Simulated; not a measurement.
Species: Ac84+. Configuration: [He] 2s2 2p1. Method: Dirac Kohn-Sham, BLYP, spin-unpolarised, spherical densities, finite nucleus; open shells fill j = l - 1/2 first; Fermi nuclear charge, rms radius 5.6697 fm; computed with a radial shooting solver on a logarithmic mesh with Libxc functionals.

Unscreened Slater integrals over Kohn-Sham orbitals (eV). Large and small components are both included. Empty in this configuration: 2p3/2.

integral          value
F0(2p1/2,2p1/2)  537.59
F0(2p1/2,2s1/2)  469.95
G1(2p1/2,2s1/2)  231.25
F0(2p1/2,1s1/2)  752.17
G1(2p1/2,1s1/2)  123.55
F0(2p1/2,2p3/2)  483.83
G2(2p1/2,2p3/2)  201.87
F0(2s1/2,2s1/2)  430.37
F0(2s1/2,1s1/2)  630.72
G0(2s1/2,1s1/2)  83.690
F0(2s1/2,2p3/2)  433.93
G1(2s1/2,2p3/2)  244.10
F0(1s1/2,1s1/2)  1824.8
F0(1s1/2,2p3/2)  605.99
G1(1s1/2,2p3/2)  102.15
F0(2p3/2,2p3/2)  445.99
F2(2p3/2,2p3/2)  212.86

Time and hardware: the run behind this took 0.04 s of wall time on one thread (processor not recorded).
